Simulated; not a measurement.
All-electron atom: the berkelium ion Bk5+ in [Rn] 5f6.

All-electron calculation, scalar-relativistic Kohn-Sham, BLYP, spin-polarised, spherical densities, finite nucleus; open shells are filled with parallel spins first (spin-orbit coupling, left out, can overturn this in heavy ions); Fermi nuclear charge, rms radius 5.82 fm (estimated from 0.836 A^(1/3) + 0.57 fm). Program: a radial shooting solver on a logarithmic mesh with Libxc functionals.

Energy parts (hartree):
| part | energy |
|---|---|
| total | -32044.5813 |
| kinetic | 38539.5960 |
| electron-nucleus | -81683.2442 |
| Hartree | 11617.9987 |
| exchange-correlation | -518.9317 |

Orbitals (lengths in bohr, moments of r in powers of bohr; r(max) is where P^2 peaks; r(90%) holds 90 % of the orbital's charge):
orbital  occ.  eigenvalue (hartree)  r(90%)    r(max)      <r>
1s up       1             -4855.814  0.0235  0.007360  0.01260
1s down     1             -4855.814  0.0235  0.007360  0.01260
2s up       1             -928.8324  0.0828   0.04444  0.05284
2s down     1             -928.8314  0.0828   0.04444  0.05284
2p up       3             -757.3504  0.0819   0.03857  0.04999
2p down     3             -757.3494  0.0819   0.03857  0.04999
3s up       1             -240.2873   0.201    0.1262   0.1365
3s down     1             -240.2555   0.201    0.1262   0.1365
3p up       3             -193.2624   0.212    0.1303   0.1419
3p down     3             -193.2288   0.212    0.1303   0.1419
3d up       5             -155.6366   0.200    0.1068   0.1295
3d down     5             -155.6102   0.200    0.1068   0.1295
4s up       1             -64.84517   0.420    0.2802   0.2939
4s down     1             -64.82472   0.420    0.2803   0.2939
4p up       3             -49.50878   0.460    0.3021   0.3188
4p down     3             -49.49173   0.460    0.3021   0.3188
4d up       5             -35.19530   0.487    0.3046   0.3298
4d down     5             -35.17626   0.487    0.3047   0.3298
4f up       7             -20.45340   0.495    0.2617   0.3214
4f down     7             -20.42294   0.494    0.2619   0.3213
5s up       1             -16.59489   0.846    0.5744   0.6010
5s down     1             -16.49539   0.844    0.5734   0.5995
5p up       3             -11.72514   0.963    0.6407   0.6783
5p down     3             -11.59827   0.960    0.6392   0.6765
5d up       5              -6.88984    1.13    0.7161   0.7828
5d down     5              -6.74263    1.13    0.7139   0.7812
5f up       6              -2.42393    1.64    0.8722    1.068
5f down     0              -2.28005    1.68    0.8713    1.084
6s up       1              -4.21069    1.79     1.187    1.272
6s down     1              -4.08726    1.81     1.192    1.284
6p up       3              -2.93647    2.17     1.401    1.527
6p down     3              -2.84729    2.20     1.414    1.549

The highest occupied level is 5f up at -65.958 eV. Summed over all electrons, <r^2> = 42.55 bohr^2, which gives a Langevin (diamagnetic) susceptibility term of -33.7 x 10^-6 cm^3/mol.

Cost: the run behind this took 0.36 s of wall time on one thread (processor not recorded).
